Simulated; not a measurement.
Reactions of C₂H₈FNSi (`C[Si](C)(N)F`).

Computed with an electronic-structure code on PBE0-D4/def2-TZVP structures; ΔE is electronic, products minus reactants. CBS: MP2 limit from def2 TZ/QZ plus the TZ coupled-cluster correction, frozen cores. This one scheme is used for every species. Each species was taken in one conformer, which may not be the lowest.

Q: Order these by ΔE at CCSD(T)/CBS, lowest first. (An estimate is asked.)
A. `C[Si](C)(N)F` + `BC(B)=C` → `B[Si](C)(N)F` + `BC(=C)C`
B. `C[Si](C)(N)F` + `CC[SiH2]P` → `C[Si](N)(F)P` + `CC[SiH2]C`
C. `C[Si](C)(N)F` + H₂O → `C[Si](N)(O)F` + CH₄
D. `C[Si](C)(N)F` + `NC(F)(F)O[SiH3]` → `C[Si](C)(N)N` + `FC(F)(F)O[SiH3]`
E. `C[Si](C)(N)F` → `FCNC[SiH3]`

A: C (-27.1 kcal/mol), B (+2.1 kcal/mol), A (+20.9 kcal/mol), D (+26.3 kcal/mol), E (+103.3 kcal/mol).

Largest T1 diagnostic: 0.012, for `C[Si](N)(F)P`.

Wall times of runs on species here: PBE0-D4/def2-TZVP vibrational analysis (11 runs), 0.8 s to 6.8 min each. They ran on 2 to 4 threads of various AMD EPYC, Arm Neoverse and Intel Xeon processors (where recorded). Some shared hosts; development build.
